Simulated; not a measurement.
Reactions of `[SiH3]O[CH2][ZnH]`.

Isolated molecules relaxed with PBE0-D4/def2-TZVP; ΔE leaves out vibrations. CCSD(T)/CBS adds triple-zeta CCSD(T) − MP2 to the extrapolated MP2 energy (def2 sets, frozen cores). This one scheme is used for every species, atoms too. Functionals use def2-TZVPP. B3LYP here is the variant with VWN-RPA as its local correlation; programs differ in this. Open shells (•) are unrestricted, without spin–orbit coupling. Spin–orbit coupling would lower the free atoms: a little for C, O, Si. Bonds to Se, Zn are less sure, by a few kJ/mol each and by 10 to 20 or more in all where they break to atoms, as the def2 sets lack core-valence functions. Scalar relativity is left out up to krypton. Each species was taken in one conformer, which may not be the lowest.

```
                                                          reaction  ωB97M-V (kJ/mol)  PBE0-D4 (kJ/mol)  PBE-D4 (kJ/mol)  B3LYP-D4 (kJ/mol)  CCSD(T)/CBS(def2) (kJ/mol)
            `[SiH3]O[CH2][ZnH]` → C• + 6 H• + O• + Si• + Zn (atom)              3054              3017             3054               3029                        3048
                    `[SiH3]O[CH2][ZnH]` → `O[CH2][ZnH]` + `[SiH2]`               327               334              321                328                         332
                 `[SiH3]O[CH2][ZnH]` + H₂ → `[CH3][ZnH]` + silanol              -134              -136             -128               -129                        -137
        `[SiH3]O[CH2][ZnH]` → `[CH2]` (triplet) + `[SiH3][O][ZnH]`               278               275              291                270                         266
        `[SiH3]O[CH2][ZnH]` + H₂Se → `[SiH3][SeH]` + `O[CH2][ZnH]`                38                26               22                 39                          36
           `[SiH3]O[CH2][ZnH]` + `OCF` → `FC[O][ZnH]` + `CO[SiH3]`               -98               -93              -89                -98                        -101
`[SiH3]O[CH2][ZnH]` + `C[SiH2]N` → `C[SiH2][NH][ZnH]` + `CO[SiH3]`               -71               -71              -68                -73                         -77
     `[SiH3]O[CH2][ZnH]` + `N=C=O` → `O=C=N[SiH3]` + `O[CH2][ZnH]`                10                 5                6                  8                          10
```

Largest T1 diagnostic: 0.018, for `N=C=O`.

Wall-clock times of runs on species here (2 to 11 atoms): PBE-D4/def2-TZVPP single point (17 runs), 0.1 to 2.6 s each; PBE0-D4/def2-TZVPP single point (17 runs), 0.05 to 3 s each; B97M-V/def2-TZVPP single point (16 runs), 0.15 to 11 s each; wB97M-V/def2-TZVPP single point (17 runs), 0.15 to 13 s each; PBE0-D4/def2-TZVP relaxation (17 runs), 0.15 to 52 s each; PBE0-D4/def2-TZVP vibrational analysis (16 runs), 0.15 s to 2.6 min each. They ran on 2 to 4 threads of various AMD EPYC, Arm Neoverse and Intel Xeon processors (where recorded). Some hosts were shared, and the program was a development build.
